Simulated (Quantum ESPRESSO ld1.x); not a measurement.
All-electron atom: Pu LXXV in [Ar] 3d2.

All-electron calculation, Dirac Kohn-Sham, relativistic LDA (MacDonald-Vosko exchange, VWN5 correlation), spin-unpolarised, spherical densities, point nucleus; open shells fill j = l - 1/2 first. Program: ld1.x of Quantum ESPRESSO 7.5.

Energy parts (hartree):
part                     energy
total                 -23143.05
kinetic                29904.36
electron-nucleus      -55220.47
Hartree                 2357.38
exchange-correlation    -184.32

Orbitals (lengths in bohr, moments of r in powers of bohr; r(max) is where P^2 peaks):
| orbital | occ. | eigenvalue (hartree) | r(max) | <1/r> |
|---|---|---|---|---|
| 1s1/2 | 2 | -4680.2461 | 0.0078 | 127.3 |
| 2s1/2 | 2 | -1061.7514 | 0.047 | 32.53 |
| 2p1/2 | 2 | -1034.2745 | 0.034 | 32.31 |
| 2p3/2 | 4 | -878.1025 | 0.043 | 23.45 |
| 3s1/2 | 2 | -411.4487 | 0.129 | 12.51 |
| 3p1/2 | 2 | -400.8398 | 0.119 | 12.38 |
| 3p3/2 | 4 | -359.7971 | 0.135 | 9.963 |
| 3d3/2 | 2 | -346.0515 | 0.103 | 9.825 |
| 3d5/2 | 0 | -337.2926 | 0.106 | 9.346 |

The highest occupied level is 3d3/2 at -9416.5 eV. Summed over all electrons, <r^2> = 0.2360 bohr^2, which gives a Langevin (diamagnetic) susceptibility term of -0.187 x 10^-6 cm^3/mol.

Run time: the run behind this took 0.69 s on one thread (processor not recorded).
